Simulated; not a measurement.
The numbers below are computed, except where a source is named.
Code: a radial shooting solver on a logarithmic mesh with Libxc functionals. Model: scalar-relativistic Kohn-Sham, PBE, spin-polarised, spherical densities, point nucleus; open shells are filled with parallel spins first (spin-orbit coupling, left out, can overturn this in heavy ions). Each species is in its NIST ground configuration. Rank Ir4+, Rn4+, Po4+, Tl4+, Au4+, W4+, Hf4+, Os4+, At4+, Pt4+, Pb4+, Hg4+, Ta4+, Bi4+, Re4+ by mean radius of the outermost orbital (bohr), largest first.

Answer. At4+ 2.17, Rn4+ 2.08, Bi4+ 1.95, Po4+ 1.88, Ta4+ 1.73, W4+ 1.66, Re4+ 1.59, Os4+ 1.53, Ir4+ 1.48, Pt4+ 1.44, Au4+ 1.39, Hg4+ 1.34, Hf4+ 1.30, Tl4+ 1.30, Pb4+ 1.26.

Time and hardware: 30 timed runs behind this needed 0.35 to 0.44 s of wall time each (median 0.39 s), on one thread (processor not recorded).
